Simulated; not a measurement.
Charge is removed step by step from the 6d down level of Ds, starting from [Rn] 5f14 6d(up 5, down 4) 7s1. Method: scalar-relativistic Kohn-Sham, BLYP, spin-polarised, spherical densities, point nucleus; open shells are filled with parallel spins first (spin-orbit coupling, left out, can overturn this in heavy ions); computed with a radial shooting solver on a logarithmic mesh with Libxc functionals.

removed (e)  E - E(0) (eV)  eigenvalue (eV)  E minus straight line (eV)
0                    0.000           -5.109                       0.000
0.25                 1.541           -7.235                      -0.838
0.5                  3.626           -9.459                      -1.132
0.75                 6.278          -11.769                      -0.860
1                    9.517          -14.159                       0.000

Removing the whole electron costs 9.517 eV by Delta-SCF, against 5.109 eV from minus the eigenvalue at the starting occupation. Slater's transition state (half an electron removed) gives 9.459 eV. Integrating minus the eigenvalue over the occupation (Janak's theorem) gives 9.517 eV. In this scalar-relativistic scheme the density is built from large components alone, so the theorem holds only approximately. The mean slope of the eigenvalue, de/dn, is 9.05 eV per electron.

Time and hardware: 5 timed runs behind this took 0.33 to 0.39 s of wall time each (median 0.34 s), on one thread (processor not recorded).
